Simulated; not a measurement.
Two members of one family (Oligo(pyridine)), computed with an electronic-structure code in the gas phase. Binding counts from free atoms in the multiplicity of their measured ground term, without zero-point energy. Sets without diffuse functions give affinities that are too small. A dash marks a value that wasn't run or was left out as unsound. The structures are stationary points that may keep the symmetry of their start. Remarks come from the PBE and PBE0 runs and from stability tests at other levels; not every state was tested. A HOMO above zero means that the electron is unbound at that level and held by the basis, or that self-interaction error raises the level; the energy of removing that electron tells which. HOMO above LUMO (over both spins in singlets and doublets, within one spin in higher multiplets; at PBE or PBE0), or a gap under 0.15 eV within one spin, warns that the state may not be the lowest or that an electron is smeared out.

First: c1ccc(-c2ccc(-c3cccnc3)nc2)nc1 (singlet, charge 0, PBE-D4/def2-SVP geometry).

```csv
atom,x (Å),y (Å),z (Å)
C1,4.906,0.509,2.499
C2,3.792,0.870,3.269
C3,2.514,0.769,2.708
C4,2.379,0.305,1.379
C5,1.058,0.171,0.715
C6,-0.168,0.486,1.335
C7,-1.365,0.330,0.634
C8,-1.331,-0.146,-0.697
C9,-2.558,-0.339,-1.511
C10,-2.455,-0.819,-2.834
C11,-3.614,-0.998,-3.592
C12,-4.854,-0.689,-3.006
N13,-4.979,-0.231,-1.750
C14,-3.861,-0.062,-1.032
N15,-0.158,-0.449,-1.296
C16,0.979,-0.297,-0.620
N17,3.459,-0.041,0.643
C18,4.675,0.058,1.188
H19,5.928,0.572,2.900
H20,3.915,1.229,4.303
H21,1.634,1.050,3.303
H22,-0.201,0.857,2.370
H23,-2.317,0.578,1.124
H24,-1.451,-1.040,-3.229
H25,-3.563,-1.374,-4.626
H26,-5.793,-0.821,-3.575
H27,-4.012,0.315,-0.005
H28,1.919,-0.554,-1.138
H29,5.522,-0.237,0.543
```

```json
{"level": "PBE-D4/def2-SVP", "HOMO (eV)": "-5.62", "LUMO (eV)": "-2.76", "gap (eV)": "2.86", "vertical IE (eV)": "–", "vertical EA (eV)": "–", "vertical triplet (eV)": "–", "binding per atom (eV)": "5.55"}
{"level": "PBE-D4/def2-TZVP", "HOMO (eV)": "-5.78", "LUMO (eV)": "-2.85", "gap (eV)": "2.93", "vertical IE (eV)": "7.73", "vertical EA (eV)": "1.03", "vertical triplet (eV)": "2.69", "binding per atom (eV)": "5.46"}
{"level": "r2SCAN-D4/def2-TZVP", "HOMO (eV)": "-5.89", "LUMO (eV)": "-2.74", "gap (eV)": "3.15", "vertical IE (eV)": "–", "vertical EA (eV)": "–", "vertical triplet (eV)": "–", "binding per atom (eV)": "5.25"}
{"level": "PBE0-D4/def2-SVP", "HOMO (eV)": "-6.58", "LUMO (eV)": "-2.03", "gap (eV)": "4.55", "vertical IE (eV)": "–", "vertical EA (eV)": "–", "vertical triplet (eV)": "–", "binding per atom (eV)": "5.41"}
{"level": "PBE0-D4/def2-TZVP", "HOMO (eV)": "-6.56", "LUMO (eV)": "-2.09", "gap (eV)": "4.48", "vertical IE (eV)": "7.90", "vertical EA (eV)": "0.87", "vertical triplet (eV)": "2.90", "binding per atom (eV)": "5.32"}
```

Remarks: gap within one spin near zero at PBE or PBE0 (+1 doublet), HOMO above zero (-1 doublet).

Second: c1ccc(-c2ccc(-c3ccc(-c4cccnc4)nc3)nc2)nc1 (singlet, charge 0, PBE-D4/def2-SVP geometry).

| atom | x (Å) | y (Å) | z (Å) |
| --- | --- | --- | --- |
| C1 | 0.203 | -7.301 | 2.327 |
| C2 | 1.330 | -6.750 | 1.701 |
| C3 | 1.290 | -5.417 | 1.278 |
| C4 | 0.114 | -4.662 | 1.491 |
| C5 | -0.008 | -3.243 | 1.072 |
| C6 | -1.207 | -2.535 | 1.308 |
| C7 | -1.315 | -1.203 | 0.912 |
| C8 | -0.219 | -0.574 | 0.275 |
| C9 | -0.256 | 0.836 | -0.175 |
| C10 | -1.375 | 1.680 | -0.016 |
| C11 | -1.323 | 2.998 | -0.472 |
| C12 | -0.143 | 3.474 | -1.088 |
| C13 | -0.006 | 4.861 | -1.598 |
| C14 | 1.200 | 5.271 | -2.204 |
| C15 | 1.317 | 6.579 | -2.681 |
| C16 | 0.220 | 7.447 | -2.540 |
| N17 | -0.938 | 7.081 | -1.967 |
| C18 | -1.039 | 5.825 | -1.514 |
| N19 | 0.933 | 2.669 | -1.242 |
| C20 | 0.875 | 1.411 | -0.806 |
| N21 | 0.931 | -1.250 | 0.048 |
| C22 | 1.025 | -2.523 | 0.430 |
| N23 | -0.970 | -5.201 | 2.094 |
| C24 | -0.921 | -6.475 | 2.493 |
| H25 | 0.190 | -8.343 | 2.676 |
| H26 | 2.238 | -7.353 | 1.544 |
| H27 | 2.167 | -4.972 | 0.788 |
| H28 | -2.032 | -3.064 | 1.805 |
| H29 | -2.250 | -0.656 | 1.099 |
| H30 | -2.296 | 1.316 | 0.463 |
| H31 | -2.198 | 3.650 | -0.345 |
| H32 | 2.017 | 4.539 | -2.282 |
| H33 | 2.246 | 6.928 | -3.158 |
| H34 | 0.280 | 8.488 | -2.906 |
| H35 | -2.008 | 5.567 | -1.052 |
| H36 | 1.769 | 0.781 | -0.946 |
| H37 | 1.993 | -3.009 | 0.210 |
| H38 | -1.832 | -6.869 | 2.980 |

Problem. Estimate the same table for the second.

Solution. 
```tsv
level	HOMO (eV)	LUMO (eV)	gap (eV)	vertical IE (eV)	vertical EA (eV)	vertical triplet (eV)	binding per atom (eV)
PBE-D4/def2-SVP	-5.60	-2.95	2.65	–	–	–	5.61
PBE-D4/def2-TZVP	-5.64	-3.03	2.61	7.35	1.45	2.43	5.52
r2SCAN-D4/def2-TZVP	-5.75	-2.94	2.81	–	–	–	5.30
PBE0-D4/def2-SVP	-6.42	-2.26	4.16	–	–	–	5.46
PBE0-D4/def2-TZVP	-6.40	-2.31	4.09	7.57	1.24	2.74	5.37
```

Remarks: gap within one spin near zero at PBE or PBE0 (+1 doublet), HOMO above zero (-1 doublet).

Wall-clock times with 29 to 38 atoms in the input: PBE-D4/def2-SVP single point (2 runs), 8 to 12 s each; r2SCAN-D4/def2-TZVP single point (2 runs), 6 to 14 s each; PBE0-D4/def2-SVP single point (2 runs), 9.5 to 16 s each; PBE-D4/def2-TZVP single point (8 runs), 8 to 22 s each; PBE0-D4/def2-TZVP single point (8 runs), 8 to 23 s each; PBE-D4/def2-SVP relaxation (2 runs), 15 to 20 s each. They ran on one NVIDIA H100 GPU, with 2 threads of AMD EPYC 7R13. Launch command: `dft run in.yaml --threads 2 --pin off --events-out ev --progress --plain --max-ram 32768MiB --backend cuda --devices 0, --max-vram 18GiB`. Each time covers all that its run computed. The hosts and some GPUs were shared, and the program was a development build.
